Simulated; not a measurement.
Reactions of C2H6AlClSi, SMILES `C=[CH][AlH][SiH2]Cl`.

Calculated with an electronic-structure code (gas phase, PBE0-D4/def2-TZVP geometries, no zero-point term in ΔE). CCSD(T)/CBS adds triple-zeta CCSD(T) − MP2 to the extrapolated MP2 energy (def2 sets, frozen cores). This one scheme is used for every species. Functionals use def2-TZVPP. Each species was taken in one conformer, which may not be the lowest.

| reaction | CCSD/CBS(def2) (kcal/mol) | PBE0-D4 (kcal/mol) | B2PLYP (kcal/mol) | CCSD(T)/CBS(def2) (kcal/mol) |
| --- | --- | --- | --- | --- |
| `C=[CH][AlH][SiH2]Cl` + `N[SiH3]` → `[SiH3][NH][AlH][SiH2]Cl` + ethylene | -24.4 | -23.0 | -23.9 | -24.4 |
| `C=[CH][AlH][SiH2]Cl` + `S[Si](Cl)(Cl)Cl` → `Cl[SiH2]S[Si](Cl)(Cl)Cl` + `C=[CH][AlH2]` | -14.2 | -13.1 | -13.7 | -14.7 |
| `C=[CH][AlH][SiH2]Cl` + `CO[SiH2]N` → `CO[SiH2]N[SiH2]Cl` + `C=[CH][AlH2]` | -16.7 | -13.4 | -16.6 | -16.5 |
| `C=[CH][AlH][SiH2]Cl` + silanol → `O[SiH2][SiH2]Cl` + `C=[CH][AlH2]` | 2.7 | 2.4 | 2.6 | 2.7 |
| `C=[CH][AlH][SiH2]Cl` + orthosilicic acid → `C=CO[Si](O)(O)O` + `[AlH2][SiH2]Cl` | 20.2 | 18.2 | 19.2 | 20.4 |
| `C=[CH][AlH][SiH2]Cl` + HCl → `C=[CH][AlH][Cl]` + `[SiH3]Cl` | -41.0 | -37.4 | -41.8 | -40.3 |
| `C=[CH][AlH][SiH2]Cl` + H₂ → `C=[CH][AlH2]` + `[SiH3]Cl` | -4.5 | -1.1 | -5.4 | -3.1 |
| `C=[CH][AlH][SiH2]Cl` + H–F → `C=[CH][AlH][F]` + `[SiH3]Cl` | -45.9 | -41.0 | -48.2 | -44.9 |
| `C=[CH][AlH][SiH2]Cl` → `C=[CH][AlH2]` + `[SiH]Cl` | 47.2 | 51.9 | 45.2 | 48.0 |
| `C=[CH][AlH][SiH2]Cl` + CH₄ → `[CH3][AlH][SiH2]Cl` + ethylene | 3.3 | 3.7 | 3.8 | 3.7 |

Largest T1 diagnostic: 0.013, for `[SiH]Cl`.

Wall times of runs on species here (2 to 14 atoms): PBE0-D4/def2-TZVPP single point (23 runs), 0.05 to 9.6 s each on 2 to 4 threads, plus one NVIDIA H100 GPU for 3 of the runs; PBE0-D4/def2-TZVP vibrational analysis (18 runs), 0.15 s to 5.8 min each on 2 to 4 threads. They ran on various AMD EPYC and Arm Neoverse processors (where recorded). Some hosts and some GPUs were shared, so the times are rough. The program was a development build.
